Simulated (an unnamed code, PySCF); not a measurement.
Energy difference R1 → P1, each structure at its B3LYP-D3(BJ)/def2-TZVP stationary point, reached from a drawn start; harmonic modes at that level show minima.
R1, FGeH7OSi (SMILES F.[SiH3][O][GeH3]) (charge 0, multiplicity 1):
```xyz
11

Si     1.62568    -0.10177    -0.16006
O      0.02598     0.04866     0.24376
Ge    -1.46900    -0.09659    -0.77058
H      1.98252     0.90209    -1.19003
H      2.41145     0.11710     1.06939
H      1.88285    -1.45496    -0.70654
H     -1.47183    -1.51457    -1.35967
H     -2.61887     0.15161     0.20424
H     -1.36744     0.97098    -1.86952
F     -0.64692     0.58561     2.70891
H     -0.35443     0.39184     1.82999
```
P1, FGeH7OSi (SMILES O[SiH3].[F][GeH3]) (charge 0, multiplicity 1, Z-matrix in Å and degrees):
```
O
H 1 0.9672
Si 1 1.6469 2 118.05
H 3 1.4774 1 106.39 2 -178.40
H 3 1.4841 4 109.65 1 121.50
H 3 1.4864 4 109.30 5 117.97
F 2 1.8781 1 151.89 3 93.57
Ge 7 1.7743 2 106.14 1 11.17
H 8 1.5302 7 105.48 2 62.22
H 8 1.5303 9 113.78 7 114.98
H 8 1.5328 9 113.34 10 131.38
```

P less R. No zero-point or thermal terms; no spin–orbit coupling. One arrangement of each flexible species, with no search for the lowest. No counterpoise correction.

Programs: unnamed code; PySCF for the D3/D4 terms. Each number belongs to the level named beside it.

Q: One of these levels gives -3.81 kcal/mol for the reaction energy. Name it.
A. BLYP-D3(BJ)/def2-TZVPPD
B. r2SCAN-D4/def2-TZVPPD
C. revPBE-D4/def2-TZVPPD
D. B97M-V/def2-TZVPPD

A: D, B97M-V/def2-TZVPPD. The others give -1.90 (BLYP-D3(BJ)/def2-TZVPPD), -1.38 (revPBE-D4/def2-TZVPPD), -2.25 (r2SCAN-D4/def2-TZVPPD)
